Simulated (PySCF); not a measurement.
Isomers of C5H3F2N, one GFN2-xTB conformer each. Single-point energies are computed at CAM-B3LYP/def2-SVPD (PySCF, gas phase, no added dispersion term), electronic only.

Question: Rank them by CAM-B3LYP/def2-SVPD energy, lowest first (kJ/mol).
A. 2,5-difluoropyridine, `Fc1ccc(F)nc1`
B. `Fc1cccnc1F` (2,3-difluoropyridine)

Answer: A (0.0), B (9.7).

Neighbours about 10 kJ/mol apart or less (Fc1ccc(F)nc1 and Fc1cccnc1F) can change places with a better method, another conformer or zero-point energy. GFN2-xTB itself gives, in the same order: 0.0, 14.6. Both levels put the same isomer lowest.

Which frontier levels, dipoles and rotational constants go with these structures?

```
      SMILES  HOMO (eV, CAM-B3LYP/def2-SVPD)  LUMO (eV)  dipole (D)     A, B, C (MHz)
Fc1ccc(F)nc1                           -8.98      -0.42        2.40  5878, 1483, 1184
  Fc1cccnc1F                           -9.07      -0.29        3.68  3267, 2347, 1366
```

---

Isomers of [C7H7OS]- (charge -1), one GFN2-xTB conformer each. Single-point energies are computed at PBE0/pcSseg-1 (PySCF, gas phase, no added dispersion term), electronic only.

Question: Rank them by PBE0/pcSseg-1 energy, lowest first (kcal/mol).
A. `[CH2:1]=[CH:2][CH2:3][c:4]1[cH:5][cH:6][s:7][c:8]1[O-:9]` (charge -1) with C1–C2–C3–C4 114°, C2–C3–C4–C5 -67°
B. `[CH2:1]=[CH:2][CH2:3][c:4]1[cH:5][o:6][c:7]([S-:8])[cH:9]1` (charge -1) with C1–C2–C3–C4 -118°, C2–C3–C4–C5 78°

Answer: A (0.0), B (7.5).

GFN2-xTB itself gives, in the same order: 4.5, 0.0. GFN2-xTB puts C=CCc1coc([S-])c1 lowest instead.

Wall times: TDDFT CAM-B3LYP/def2-SVPD (2 runs, 11 atoms), 30 to 36 s each; PBE0/pcSseg-1 NMR shielding (2 runs, 16 atoms), 30 to 42 s each. They ran on one thread of Arm Neoverse V1 (where recorded). Each time covers all that its run computed. Some hosts were shared with other jobs, which can slow a run.
